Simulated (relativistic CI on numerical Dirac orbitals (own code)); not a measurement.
**Electric-dipole lines of Cm L**

Computed by Dirac-Coulomb-Breit CI, orbitals from a KLI potential per configuration, a model potential for QED, unscaled Slater integrals (own radial code, finite nucleus).

Configurations in the expansion (outside the closed core [Ar] 3d10): 4s2 4p6 4d10 4f, 4s2 4p6 4d9 4f2, 4s2 4p5 4d10 4f2, 4s2 4p6 4d10 5s, 4s2 4p6 4d10 5p, 4s2 4p4 4d10 4f3, 4s 4p6 4d10 4f2, 4s2 4p6 4d9 4f 5s, 4s2 4p6 4d10 5d, 4s2 4p6 4d8 4f2 5s, 4s2 4p6 4d9 5s2, 4s2 4p6 4d10 5f, 4s2 4p6 4d9 4f 5p, 4p6 4d10 4f3, 4s2 4p6 4d9 5s 5p, 4s2 4p6 4d10 5g. Levels of other configurations are missing.

```
λ vac (Å)                         Lower                            Upper   A (s⁻¹)  log gf  S velocity/length
   28.425   4s2 4p6 4d10 4f 2F°_5/2 [1]     4s2 4p6 4d9 4f2 2F_5/2 [105]  1.19e+13    0.94               0.71
   28.609   4s2 4p6 4d10 4f 2F°_7/2 [2]     4s2 4p6 4d9 4f2 2D_5/2 [109]  1.08e+13    0.90               0.70
   28.639   4s2 4p6 4d10 4f 2F°_5/2 [1]     4s2 4p6 4d9 4f2 2D_3/2 [103]  1.02e+13    0.70               0.70
   28.668   4s2 4p6 4d10 4f 2F°_7/2 [2]     4s2 4p6 4d9 4f2 2F_7/2 [108]  1.14e+13    1.05               0.71
   29.361   4s2 4p6 4d10 4f 2F°_7/2 [2]     4s2 4p6 4d9 4f2 2G_9/2 [106]  7.35e+12    0.98               0.71
   30.032   4s2 4p6 4d10 4f 2F°_5/2 [1]      4s2 4p6 4d9 4f2 2G_7/2 [88]  3.29e+12    0.55               0.71
   30.106   4s2 4p6 4d10 4f 2F°_5/2 [1]      4s2 4p6 4d9 4f2 2G_7/2 [87]  2.51e+12    0.44               0.71
   34.898   4s2 4p6 4d10 4f 2F°_5/2 [1]      4s2 4p6 4d9 4f2 2G_7/2 [52]  8.91e+11    0.11               0.68
   35.156  4s2 4p6 4d9 4f2 2L_17/2 [23]  4s2 4p5 4d10 4f2 2K°_15/2 [128]  1.90e+12    0.75               0.87
   35.188  4s2 4p6 4d9 4f2 4I_13/2 [25]  4s2 4p5 4d10 4f2 4H°_11/2 [129]  1.45e+12    0.51               0.87
   35.192  4s2 4p6 4d9 4f2 4K_17/2 [40]  4s2 4p5 4d10 4f2 4I°_15/2 [142]  1.90e+12    0.75               0.87
   35.193   4s2 4p6 4d9 4f2 2K_13/2 [6]  4s2 4p5 4d10 4f2 2I°_11/2 [114]  1.97e+12    0.64               0.87
   35.201    4s2 4p6 4d9 4f2 4G_7/2 [5]   4s2 4p5 4d10 4f2 4G°_7/2 [113]  8.11e+11    0.08               0.89
   35.226  4s2 4p6 4d9 4f2 4K_15/2 [16]  4s2 4p5 4d10 4f2 4I°_13/2 [122]  1.93e+12    0.70               0.87
   35.335   4s2 4p6 4d9 4f2 4I_11/2 [9]   4s2 4p5 4d10 4f2 4H°_9/2 [116]  1.43e+12    0.43               0.87
   35.340    4s2 4p6 4d9 4f2 4F_3/2 [3]   4s2 4p5 4d10 4f2 4G°_5/2 [112]  9.34e+11    0.02               0.87
   35.343  4s2 4p6 4d9 4f2 4H_13/2 [20]  4s2 4p5 4d10 4f2 4G°_11/2 [124]  1.74e+12    0.59               0.87
   35.428   4s2 4p6 4d10 4f 2F°_7/2 [2]      4s2 4p6 4d9 4f2 4F_7/2 [62]  6.15e+11   -0.03               0.66
   35.457   4s2 4p6 4d9 4f2 2H_9/2 [13]   4s2 4p5 4d10 4f2 2G°_7/2 [119]  1.76e+12    0.42               0.88
   35.636    4s2 4p6 4d9 4f2 4H_9/2 [7]   4s2 4p5 4d10 4f2 4G°_7/2 [113]  1.05e+12    0.20               0.87
```

Terms are leading LS components. Brackets give the number of a level in order of energy, since labels repeat. The list gives strong lines, with weight on those to low levels, among the lowest 200 of 1911 levels, so that lines to higher ones, which can be the strongest, are missing. Levels whose partners in the same complex of configurations lie outside the list can be far off, and so can their lines. Rates are taken at the computed energies, electric ones in the length gauge. A velocity-to-length ratio far from 1 marks an uncertain rate.

At this charge energies of transitions that change n are usually good to better than 1 %, and those within a shell (Δn = 0) to a few per cent.

LS names give the leading component of a level, which can be under half, so a name can repeat, a term be missing and a line seem to break the LS rules.

Time and hardware: the calculation behind this took 1.2 s on one thread (processor not recorded).
